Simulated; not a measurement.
Question: Bk20+, 77 electrons, occupied as [Xe] 4f14 5d9. All-electron calculation, non-relativistic Kohn-Sham, LDA (Slater exchange, Perdew-Wang correlation), spin-unpolarised, spherical densities, point nucleus; relativity is left out, which matters for an element this heavy. Program: a radial shooting solver on a logarithmic mesh with Libxc functionals. Some entries of the table are withheld. Estimate them.

| orbital | occ. | eigenvalue (eV) | <1/r> (bohr^-1) |
|---|---|---|---|
| 1s | 2 | (1) | 96.40 |
| 2s | 2 | -20084.25 | 22.91 |
| 2p | 6 | -19484.80 | 22.97 |
| 3s | 2 | -5470.678 | 9.067 |
| 3p | 6 | -5173.364 | 9.038 |
| 3d | 10 | -4616.129 | 8.996 |
| 4s | 2 | -1727.944 | 4.160 |
| 4p | 6 | -1587.955 | 4.089 |
| 4d | 10 | -1325.871 | 3.951 |
| 4f | 14 | -961.1725 | 3.742 |
| 5s | 2 | -685.6642 | 2.043 |
| 5p | 6 | -627.2111 | 1.970 |
| 5d | 9 | (2) | 1.821 |

Answer: 
(1) 1s eigenvalue (eV): -112504.2
(2) 5d eigenvalue (eV): -521.9862

Timing: the calculation behind this took 0.13 s on one thread (processor not recorded).
